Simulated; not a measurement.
A set of 12 reactions (ligand exchange), with CCSD(T)/CBS values in kJ/mol:

```
                                                         reaction      ΔE
          `C[SiH2]C(=O)O` + `O[SiH3]` → `C[SiH2]O[SiH3]` + `O=CO`  -121.0
                 `[CH3][AlH][BH]N` + HCl → `NBCl` + `[CH3][AlH2]`  -123.0
            `N[SiH2]F` + `N[SiH](O)S` → `N[SiH2]S[SiH](N)O` + H–F    65.4
`Cl[SiH2]N[Si](Cl)(Cl)Cl` + PH₃ → `P[SiH2]Cl` + `N[Si](Cl)(Cl)Cl`    47.8
                    `FBB(F)F` + `O[SiH3]` → `FB(F)O[SiH3]` + `BF`  -163.8
              `OB[SiH2][AlH2]` + `BCO` → `BCO[SiH2][AlH2]` + `BO`   -83.5
              `OP[SiH2][SiH3]` + `OBS` → `[SiH3]OBS` + `OP[SiH3]`   -77.3
              `C[SiH2]CC=S` + `OC(F)F` → `C[SiH2]OC(F)F` + `CC=S`   -82.5
                      `FCO[SiH2]F` + `C=N` → `C=N[SiH2]F` + `OCF`    52.0
      `C[SiH](O)BO` + `[NH2][AlH2]` → `OB[NH][AlH2]` + `C[SiH2]O`  -135.2
      `[F][Zr]([F])([F])[Cl]` + HI → `[F][Zr]([F])([F])[I]` + HCl     9.6
    `CB(F)[SiH2]F` + `CN[SiH2]Cl` → `CN([SiH2]F)[SiH2]Cl` + `CBF`  -107.1
```

Computed with an electronic-structure code on PBE0-D4/def2-TZVP structures; ΔE is electronic, products minus reactants. CCSD(T)/CBS is the MP2 limit (def2-TZVPP, def2-QZVPP) plus CCSD(T) − MP2 in def2-TZVPP, frozen cores. This one scheme is used for every species. Functionals use def2-TZVPP. B3LYP here is the variant with VWN-RPA as its local correlation; programs differ in this. def2 core potentials past Kr. For I, Zr outer-core shells are correlated without core-valence functions, which leaves a few kJ/mol of doubt a bond. Each species was taken in one conformer, which may not be the lowest. Close contacts that the SMILES don't draw, and that count in the energies: O···B 1.68 Å in `BCO`.

Q: Give the mean, mean absolute and largest difference (level minus CCSD(T)/CBS, kJ/mol) for: PBE-D4, r2SCAN-D4, PBE, r2SCAN, PBE0, B3LYP, SCS-MP2/def2-TZVPP, CCSD/def2-TZVPP, CCSD(T)/def2-TZVPP, HF/def2-QZVPP, MP2/def2-QZVPP, SCS-MP2/def2-QZVPP, HF/CBS(def2), MP2/CBS(def2). (Best estimate.)

A: The calculation gave: 
```tsv
level	mean	mean absolute	largest
PBE-D4	8.3	15.1	27.9
r2SCAN-D4	1.6	4.8	11.4
PBE	9.3	15.2	30.8
r2SCAN	1.8	5.4	12.4
PBE0	5.0	9.2	19.3
B3LYP	1.5	6.2	22.1
SCS-MP2/def2-TZVPP	-3.3	6.2	-11.3
CCSD/def2-TZVPP	-0.1	3.4	10.9
CCSD(T)/def2-TZVPP	0.9	1.7	4.4
HF/def2-QZVPP	-10.2	20.7	-52.0
MP2/def2-QZVPP	-4.2	5.3	-10.2
SCS-MP2/def2-QZVPP	-3.9	6.3	-12.1
HF/CBS(def2)	-10.3	20.9	-52.3
MP2/CBS(def2)	-4.4	5.2	-9.9
```

The largest T1 diagnostic in the set is 0.017, for `[F][Zr]([F])([F])[Cl]` (customary mark 0.02).

CCSD(T)/CBS is a level of theory with its own doubt, and the functionals carry their triple-zeta basis error, so these figures describe this set and don't rank the functionals.

Wall-clock times of runs on species here (2 to 14 atoms): PBE-D4/def2-TZVPP single point (46 runs), 0.2 to 39 s each on 2 to 4 threads, plus one NVIDIA H100 GPU for 3 of the runs; r2SCAN-D4/def2-TZVPP single point (46 runs), 0.5 to 29 s each on 2 to 4 threads, plus one NVIDIA H100 GPU for 3 of the runs; PBE0-D4/def2-TZVP relaxation (46 runs), 0.65 s to 3 min each on 2 to 4 threads, plus one NVIDIA H100 GPU for 3 of the runs; PBE0-D4/def2-TZVP vibrational analysis (39 runs), 1.2 s to 6.1 min each on 2 to 4 threads. They ran on various AMD EPYC, Arm Neoverse and Intel Xeon processors (where recorded). Some hosts and some GPUs were shared, so the times are rough. The program was a development build.
